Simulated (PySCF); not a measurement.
Compound: C₂H₇BF₂Si.
Bonds: C1–Si2, Si2–C3, C3–B4, B4–F5, B4–F6. Hydrogens: H7, H8, H9 on C1; H10, H11 on Si2; H12, H13 on C3.

Computed, not measured: PBE0-D3(BJ)/def2-SVP geometry optimisation, gas phase in PySCF 2.14.0.

Q: List the bond lengths, angles and torsions at this level.

A: 
```
               bond  length (Å)   order
             C1–Si2       1.877  single
             Si2–C3       1.898  single
              C3–B4       1.545  single
       B4–F5, B4–F6       1.325  single
C1–H7, C1–H8, C1–H9       1.101  single
   Si2–H10, Si2–H11       1.496  single
     C3–H12, C3–H13       1.101  single
```

Bonds in one row agree within 0.01 Å and their mean is given. Orders are formal, as drawn. A selection of angles:
```
      angle  degrees
  Si2–C1–H7    111.1
   H7–C1–H8    108.1
  C1–Si2–C3    110.1
 C1–Si2–H10    110.7
 C1–Si2–H11    110.2
 C3–Si2–H10    108.8
H10–Si2–H11    108.2
  Si2–C3–B4    109.8
 Si2–C3–H12    106.6
  B4–C3–H12    110.8
 H12–C3–H13    109.6
   C3–B4–F5    122.5
   C3–B4–F6    121.6
   F5–B4–F6    115.8
```

Torsions: C1–Si2–C3–B4 -60° (synclinal); Si2–C3–B4–F5 -93° (anticlinal). The mirror-image conformer, all signs reversed, is as good.

B4 (three-coordinate boron) is planar (angles 122.5°, 121.6° and 115.8°, sum 359.9°, 0.02 Å off the plane of its three neighbours). The C–Si distances run from 1.877 Å (C1–Si2, drawn single) to 1.898 Å (Si2–C3, drawn single), a spread of 0.021 Å. Si2 (SiH2 silicon) is tetrahedral (angles from 108.2° to 110.7°).

Point group: C1 (no symmetry element, even within 0.4 Å). PBE0-D3(BJ)/def2-SVP frequencies: not computed here. One conformer, not necessarily the lowest.

Cost: the PBE0-D3(BJ)/def2-SVP geometry optimisation behind this (13 atoms in its input) needed 62 s (wall time) on one thread of Arm Neoverse V2, with a peak memory of 0.51 GiB. The host was shared with other jobs.
